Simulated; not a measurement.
Consider the formal exchange of groups at the Se–C bond: `[F][Zn][CH2][SeH]` + `CBC` → `CBC[SeH]` + `[CH3][Zn][F]`.

Computed with an electronic-structure code on PBE0-D4/def2-TZVP structures; ΔE is electronic, products minus reactants. CCSD(T)/CBS is the MP2 limit (def2-TZVPP, def2-QZVPP) plus CCSD(T) − MP2 in def2-TZVPP, frozen cores. DFT in def2-TZVPP. For Se outer-core shells are correlated without core-valence functions, which leaves a few kJ/mol of doubt a bond. Scalar relativity is left out up to krypton. Each species was taken in one conformer, which may not be the lowest. Close contacts that the SMILES don't draw, and that count in the energies: Se···B 2.35 Å in `CBC[SeH]`.

| level | ΔE (kcal/mol) |
| --- | --- |
| BLYP-D4 | -7.8 |
| ωB97M-V | -7.2 |
| HF/def2-TZVPP | -0.7 |
| CCSD(T)/def2-TZVPP | -8.2 |

Task: What does CCSD(T)/CBS give? (An estimate is asked.)

Result: the program gave: -7.6 kcal/mol. The listed levels differ from it by -0.2, 0.4, 6.9, -0.6 kcal/mol.

Largest T1 diagnostic among the species: 0.016.

At CCSD(T), def2-SVP lies +1.1 kcal/mol from the extrapolated value and def2-TZVPP −0.5 kcal/mol. From PBE to PBE0 (25 % exact exchange), in def2-TZVPP and without D4, ΔE moves by +1.1 kcal/mol. Leaving LDA and LC-ωPBE aside and taking each functional with its dispersion term where it has one, the values, not all of them listed here, spread over 4.5 kcal/mol, from revPBE-D4 to BHLYP-D4. LDA lies −2.3 kcal/mol from PBE without D4.

CCSD(T)/CBS has its own doubt, a few kJ/mol and more with outer-core shells, so smaller differences from it don't rank the levels.

Wall times of runs on species here (6 to 11 atoms): BLYP-D4/def2-TZVPP single point (4 runs), 0.65 to 2.2 s each; PBE0-D4/def2-TZVPP single point (4 runs), 0.75 to 3.1 s each; wB97M-V/def2-TZVPP single point (4 runs), 2.8 to 11 s each; PBE0-D4/def2-TZVP vibrational analysis (4 runs), 15 s to 2.5 min each. They ran on 2 to 4 threads of Arm Neoverse V2 or Intel Xeon 6975P-C (where recorded). Some hosts were shared with other jobs. The program was a development build.
